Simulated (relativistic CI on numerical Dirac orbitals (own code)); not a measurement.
## Radial parameters of Lv XV

These numbers are calculated, not measured: Dirac-Coulomb-Breit CI, orbitals from a KLI potential per configuration, model QED, unscaled Slater integrals (own radial code, finite nucleus).

Slater integrals F^k, G^k are unscaled and averaged over j, outside the closed core [Xe] 4f14 5d10 5f14 6s2; ζ comes from projecting the Hamiltonian with its Breit term on Σ l·s of the shell.

- 6p⁶6d²: F^2(6d,6d) = 91377, F^4(6d,6d) = 63459, ζ(6d) = 25186 cm⁻¹; <r>(6d) = 1.184, <r^2>(6d) = 1.557 (bohr units).
- 6p⁶6d7s: ζ(6d) = 25461, G^2(6d,7s) = 42838 cm⁻¹; <r>(6d) = 1.182, <r^2>(6d) = 1.555, <r>(7s) = 1.512, <r^2>(7s) = 2.521 (bohr units).
- 6p⁶6d6f: ζ(6d) = 25537, F^2(6d,6f) = 74165, F^4(6d,6f) = 49289, G^1(6d,6f) = 83581, G^3(6d,6f) = 53640, G^5(6d,6f) = 39386, ζ(6f) = 2855.1 cm⁻¹; <r>(6d) = 1.182, <r^2>(6d) = 1.555, <r>(6f) = 1.49, <r^2>(6f) = 2.478 (bohr units).

Problem. Give the Racah parameters of the d shell in 6p⁶6d².

Solution. B = F²/49 − 5F⁴/441 = 1145 cm⁻¹ and C = 35F⁴/441 = 5036 cm⁻¹.

Averages of the first 10 configurations, taken without configuration mixing, which lowers the lowest level and can move excited configurations by several eV; other configurations of the list can lie among them:

```json
{"Configuration": "6p⁶6d²", "Parity": "even", "States": "45", "Average energy above the lowest level (eV)": "11.3"}
{"Configuration": "6p⁶6d7s", "Parity": "even", "States": "20", "Average energy above the lowest level (eV)": "40.2"}
{"Configuration": "6p⁶7s²", "Parity": "even", "States": "1", "Average energy above the lowest level (eV)": "70.8"}
{"Configuration": "6p⁶6d6f", "Parity": "odd", "States": "140", "Average energy above the lowest level (eV)": "83.7"}
{"Configuration": "6p⁵6d³", "Parity": "odd", "States": "720", "Average energy above the lowest level (eV)": "103.6"}
{"Configuration": "6p⁶6d7p", "Parity": "odd", "States": "60", "Average energy above the lowest level (eV)": "74.9"}
{"Configuration": "6p⁶6f²", "Parity": "even", "States": "91", "Average energy above the lowest level (eV)": "157.4"}
{"Configuration": "6p⁶7s7p", "Parity": "odd", "States": "12", "Average energy above the lowest level (eV)": "104.3"}
{"Configuration": "6p⁶5g²", "Parity": "even", "States": "153", "Average energy above the lowest level (eV)": "170.8"}
{"Configuration": "6p⁶6f7s", "Parity": "odd", "States": "28", "Average energy above the lowest level (eV)": "113.8"}
```

The run behind this needed 3.6 s on one thread of Arm Neoverse N1. The host was shared with other jobs.
